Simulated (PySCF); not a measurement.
Predicted microwave data (PBE0/pcSseg-1 in PySCF (dipole) on a GFN2-xTB geometry, gas phase) for one isomer of C7H10O:

```
Rotational constants : A = 4243, B = 1644, C = 1337 MHz
Dipole components    : |μa| = 0.21 D, |μb| = 1.27 D, |μc| = 0.58 D
Inertial defect      : -48.45 u·Å²
κ                    : -0.79
```

Question: Which candidate fits, each taken in the one conformer that was computed?
A. `[CH3:1][O:2][CH2:3][C:4]1=[CH:5][CH2:6][CH:7]=[CH:8]1` with C1–O2–C3–C4 -65°, O2–C3–C4–C5 120°
B. `[CH3:1][O:2][C@@H:3]1[CH:4]=[CH:5][C@H:6]2[CH2:7][C@@H:8]12` with C1–O2–C3–C4 -164°
C. `[CH3:1][CH2:2][CH2:3][c:4]1[cH:5][cH:6][cH:7][o:8]1` with C1–C2–C3–C4 63°, C2–C3–C4–C5 71° (2-propylfuran)
D. `C1OC=C(CC=1C)C`
E. `[CH2:1]=[C:2]([CH2:3][C:4]1=[CH:5][CH2:6]1)[O:7][CH3:8]` with C1–C2–C3–C4 97°, C2–C3–C4–C5 0°, C1–C2–O7–C8 -4°
F. `[CH2:1]=[CH:2][C:3](=[O:4])[C:5](=[CH2:6])[CH2:7][CH3:8]` with C1–C2–C3–O4 -10°, C2–C3–C5–C6 -38°, C3–C5–C7–C8 -74°

Answer: B. It is CO[C@@H]1C=C[C@H]2C[C@H]21, an asymmetric top, point group C1. The candidates at the same level (rigid rotor, commonest isotopes):

```json
{"SMILES": "CC1=COC=C(C)C1", "A (MHz)": "3468", "B (MHz)": "1752", "C (MHz)": "1189", "μa (D)": "0.00", "μb (D)": "1.24", "μc (D)": "0.00", "Δ (u·Å²)": "-9.35", "point group": "C2v", "rotor": "asymmetric top"}
{"SMILES": "C=CC(=O)C(=C)CC", "A (MHz)": "3344", "B (MHz)": "1382", "C (MHz)": "1183", "μa (D)": "0.01", "μb (D)": "2.06", "μc (D)": "1.49", "Δ (u·Å²)": "-89.62", "point group": "C1", "rotor": "asymmetric top"}
{"SMILES": "CO[C@@H]1C=C[C@H]2C[C@H]21", "A (MHz)": "4243", "B (MHz)": "1644", "C (MHz)": "1337", "μa (D)": "0.21", "μb (D)": "1.27", "μc (D)": "0.58", "Δ (u·Å²)": "-48.45", "point group": "C1", "rotor": "asymmetric top"}
{"SMILES": "COCC1=CCC=C1", "A (MHz)": "4510", "B (MHz)": "1305", "C (MHz)": "1244", "μa (D)": "1.19", "μb (D)": "1.22", "μc (D)": "0.60", "Δ (u·Å²)": "-93.14", "point group": "C1", "rotor": "near-prolate asymmetric top"}
{"SMILES": "CCCc1ccco1", "A (MHz)": "4363", "B (MHz)": "1375", "C (MHz)": "1290", "μa (D)": "0.32", "μb (D)": "0.47", "μc (D)": "0.26", "Δ (u·Å²)": "-91.49", "point group": "C1", "rotor": "near-prolate asymmetric top"}
{"SMILES": "C=C(CC1=CC1)OC", "A (MHz)": "4212", "B (MHz)": "1168", "C (MHz)": "1067", "μa (D)": "1.44", "μb (D)": "0.06", "μc (D)": "0.40", "Δ (u·Å²)": "-79.01", "point group": "C1", "rotor": "near-prolate asymmetric top"}
```

`COCC1=CCC=C1` has B 21 % too low; `CCCc1ccco1` has B 16 % too low; `C=CC(=O)C(=C)CC` has A 21 % too low; `CC1=COC=C(C)C1` has A 18 % too low; `C=C(CC1=CC1)OC` has B 29 % too low. No structure here is proved a minimum.

Run times: 6 timed runs behind this (PBE0/pcSseg-1 NMR shielding; inputs of 18 atoms) took 25 to 69 s of wall time each (median 32 s), on one thread of various Arm Neoverse and Intel Xeon processors (where recorded). Some hosts were shared, so the times are rough.
